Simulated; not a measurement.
Results of a calculation; reference values are marked as such.
Bh+, 106 electrons, occupied as [Rn] 5f14 6d4 7s2. Code: a radial shooting solver on a logarithmic mesh with Libxc functionals. Model: scalar-relativistic Kohn-Sham, PBEsol, spin-polarised, spherical densities, finite nucleus; open shells are filled with parallel spins first (spin-orbit coupling, left out, can overturn this in heavy ions); Fermi nuclear charge, rms radius 5.97 fm (estimated from 0.836 A^(1/3) + 0.57 fm); hard spherical wall at 6 bohr. Some entries of the table are withheld. Estimate them.

orbital,occ.,eigenvalue (eV),<r> (bohr)
1s down,1,-169820.4,0.01069
1s up,1,-169820.4,0.01069
2s up,1,-33815.50,0.04484
2s down,1,-33815.40,0.04484
2p up,3,-26216.49,0.04412
2p down,3,-26216.40,0.04412
3s up,1,-8945.977,0.1165
3s down,1,-8945.943,0.1165
3p up,3,-6903.234,0.1247
3p down,3,-6903.200,0.1247
3d up,5,-5537.097,0.1146
3d down,5,-5537.032,0.1146
4s up,1,-2488.205,0.2490
4s down,1,-2488.128,0.2490
4p up,3,-1825.677,0.2758
4p down,3,-1825.605,0.2758
4d up,5,-1305.286,0.2847
4d down,5,-1305.201,0.2847
4f up,7,-803.4847,0.2720
4f down,7,-803.4050,0.2720
5s up,1,-616.8544,0.4965
5s down,1,-616.6716,0.4965
5p up,3,-399.3868,0.5696
5p down,3,-399.2277,0.5696
5d up,5,-214.5398,0.6492
5d down,5,-214.3780,0.6489
6s up,1,-106.9829,1.054
6s down,1,-106.0797,1.049
6p up,3,-53.4800,1.332
6p down,3,-51.7236,1.320
5f up,7,-45.3781,0.8326
5f down,7,-44.9330,0.8268
7s up,1,-15.3797,2.599
6d up,4,-13.5888,2.015
7s down,1,-13.3611,2.664
6d down,0,-11.2220,2.048
7p up,0,-6.1407,3.236
7p down,0,-4.8670,3.305
7d up,0,4.0284,3.652
6f up,0,(1),3.539
7d down,0,4.9357,3.656
6f down,0,(2),3.630

Answer. 
(1) 6f up eigenvalue (eV): 4.9037
(2) 6f down eigenvalue (eV): 6.0382

The calculation behind this needed 0.39 s on one thread (processor not recorded).
